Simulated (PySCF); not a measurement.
# Extrapolating along a basis family

System: H6BN3, singlet, geometry from GFN2-xTB. Level: DF-CAMB3LYP/cc-pVDZ run with PySCF. Sums are taken with unrounded values, so a last digit can differ.

Input for PySCF:
```python
from pyscf import gto, scf, dft

mol = gto.Mole()
mol.atom = '''
    B     0.000084    0.000121   -0.000047
    N     1.256687   -0.376705   -0.534286
    H     1.862821   -1.040228   -0.091353
    H     1.660593    0.057151   -1.342027
    N    -0.472633   -0.602930    1.192296
    H     0.005575   -1.357157    1.646954
    H    -1.387980   -0.431700    1.562533
    N    -0.784558    0.978882   -0.657943
    H    -1.664703    1.302395   -0.305048
    H    -0.473198    1.474198   -1.471290
'''
mol.basis = 'cc-pvdz'
mol.charge = 0
mol.spin = 0
mol.verbose = 4
mol.max_memory = 1800
mol.build()

mf = dft.RKS(mol)
mf.xc = 'camb3lyp'
mf = mf.density_fit(auxbasis='def2-universal-jkfit')
mf.kernel()
```

The same job in three bases:

```tsv
basis	X	SCF energy (Eh)
cc-pVDZ	2	-192.748991
cc-pVTZ	3	-192.832366
cc-pVQZ	4	-192.851604
```

Task: Estimate the basis-set limit.

Result: For E(X) = E∞ + A exp(-bX) three points give E∞ = E3 - (E3 - E2)²/(E1 + E3 - 2 E2) = -192.851604 - (-0.019238)²/(0.064137) = -192.85737 Eh, so the largest basis still lies 5.8 mEh above this estimate. The second step gains 0.23 of the first. The exponential form is used since the steps shrink steadily here. These limits are estimates from the fitted forms, not computed values.
